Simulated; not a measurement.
All-electron atom: Rn4+ in [Hg] 6p2 (the NIST ground configuration). All-electron calculation, scalar-relativistic Kohn-Sham, BLYP, spin-polarised, spherical densities, finite nucleus; open shells are filled with parallel spins first (spin-orbit coupling, left out, can overturn this in heavy ions); Fermi nuclear charge, rms radius 5.6915 fm. Program: a radial shooting solver on a logarithmic mesh with Libxc functionals.

Radial electron density D(r) = 4 pi r^2 rho(r):

```
   r/bohr * D(r) (the largest magnitude, 164, reaches the edge; | marks zero)
0.0007859 |   *
 0.001057 |     *
 0.001421 |       *
  0.00191 |           *
 0.002568 |                *
 0.003453 |                       *
 0.004642 |                             *
 0.006241 |                                   *
 0.008391 |                                       *
  0.01128 |                                       *
  0.01529 |                                    *
  0.02056 |                                   *
  0.02764 |                                         *
  0.03716 |                                                   *
  0.04996 |                                                      *
  0.06716 |                                              *
   0.0903 |                                           *
   0.1214 |                                                   *
   0.1632 |                                            *
   0.2195 |                              *
    0.295 |                                  *
   0.3967 |                              *
   0.5333 |               *
    0.717 |          *
    0.964 |       *
    1.296 |   *
    1.743 | *
    2.343 |*
     3.15 *
    4.235 *
    5.694 *
```

D(r) has 4 maxima, at r = 0.00977, 0.0465, 0.129, 0.327 bohr, and minima at 0.0191, 0.0827, 0.232 bohr, inside which lie 1.85, 10.95, 30.07 electrons.

Time and hardware: the run behind this took 0.39 s on one thread (processor not recorded).
